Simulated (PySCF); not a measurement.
Isomers of C6H5NOS, mass 139.009 u with the commonest isotopes. Computed with PBE0/pcSseg-1 in PySCF (dipole) on a GFN2-xTB geometry, gas phase. One conformer each, none proved a minimum here; rigid rotors.

Question: Order these by dipole moment, largest first.
A. `[CH:1]#[C:2][C@@H:3]1[CH2:4][C@@H:5]([C:6]#[N:7])[S@:8]1=[O:9]` with C2–C3–C4–C5 -142°, C3–C4–C5–C6 -91°, C4–C5–S8–O9 -124°, C2–C3–S8–C5 140°
B. `[OH:1][c:2]1[cH:3][nH:4][c:5]2[cH:6][cH:7][s:8][c:9]12` with H–O1–C2–C3 180°
C. `[O:1]=[S:2]=[N:3][c:4]1[cH:5][cH:6][cH:7][cH:8][cH:9]1` with S2–N3–C4–C5 179°
D. `[OH:1][c:2]1[cH:3][c:4]2[nH:5][cH:6][cH:7][c:8]2[s:9]1` with H–O1–C2–C3 0°

Answer: A (5.67 D), D (3.74 D), C (2.31 D), B (2.07 D).

Question: Order these by rotational constant B, largest first.
A. `[O:1]=[S:2]=[N:3][c:4]1[cH:5][cH:6][cH:7][cH:8][cH:9]1` with S2–N3–C4–C5 179°
B. `[OH:1][c:2]1[cH:3][c:4]2[nH:5][cH:6][cH:7][c:8]2[s:9]1` with H–O1–C2–C3 0°
C. `[CH:1]#[C:2][C@@H:3]1[CH2:4][C@@H:5]([C:6]#[N:7])[S@:8]1=[O:9]` with C2–C3–C4–C5 -142°, C3–C4–C5–C6 -91°, C4–C5–S8–O9 -124°, C2–C3–S8–C5 140°
D. `[OH:1][c:2]1[cH:3][nH:4][c:5]2[cH:6][cH:7][s:8][c:9]12` with H–O1–C2–C3 180°

Answer: D (1443 MHz), B (1145 MHz), C (1035 MHz), A (858.9 MHz).

Question: Order these by radius of gyration √(Σ m r²/M), smallest first.
A. `[O:1]=[S:2]=[N:3][c:4]1[cH:5][cH:6][cH:7][cH:8][cH:9]1` with S2–N3–C4–C5 179°
B. `[OH:1][c:2]1[cH:3][c:4]2[nH:5][cH:6][cH:7][c:8]2[s:9]1` with H–O1–C2–C3 0°
C. `[OH:1][c:2]1[cH:3][nH:4][c:5]2[cH:6][cH:7][s:8][c:9]12` with H–O1–C2–C3 180°
D. `[CH:1]#[C:2][C@@H:3]1[CH2:4][C@@H:5]([C:6]#[N:7])[S@:8]1=[O:9]` with C2–C3–C4–C5 -142°, C3–C4–C5–C6 -91°, C4–C5–S8–O9 -124°, C2–C3–S8–C5 140°

Answer: C (1.990 Å), B (2.045 Å), D (2.135 Å), A (2.262 Å).

```json
{"SMILES": "O=S=Nc1ccccc1", "point group": "Cs", "Ia (u·Å²)": "122.72", "Ib (u·Å²)": "588.40", "Ic (u·Å²)": "711.10", "κ": "-0.91", "μa (D)": "2.19", "μb (D)": "0.73", "μc (D)": "0.02"}
{"SMILES": "Oc1c[nH]c2ccsc12", "point group": "Cs", "Ia (u·Å²)": "200.35", "Ib (u·Å²)": "350.33", "Ic (u·Å²)": "550.68", "κ": "-0.35", "μa (D)": "0.70", "μb (D)": "1.95", "μc (D)": "0.01"}
{"SMILES": "C#C[C@@H]1C[C@@H](C#N)[S@]1=O", "point group": "C1", "Ia (u·Å²)": "187.53", "Ib (u·Å²)": "488.26", "Ic (u·Å²)": "591.10", "κ": "-0.80", "μa (D)": "3.94", "μb (D)": "2.53", "μc (D)": "3.19"}
{"SMILES": "Oc1cc2[nH]ccc2s1", "point group": "Cs", "Ia (u·Å²)": "140.01", "Ib (u·Å²)": "441.35", "Ic (u·Å²)": "581.35", "κ": "-0.80", "μa (D)": "1.11", "μb (D)": "3.57", "μc (D)": "0.00"}
```

Time and hardware: 4 timed runs behind this (PBE0/pcSseg-1 NMR shielding; inputs of 14 atoms) needed 23 to 31 s of wall time each, on one thread of Arm Neoverse V1 (where recorded). Some hosts were shared with other jobs, which can slow a run.
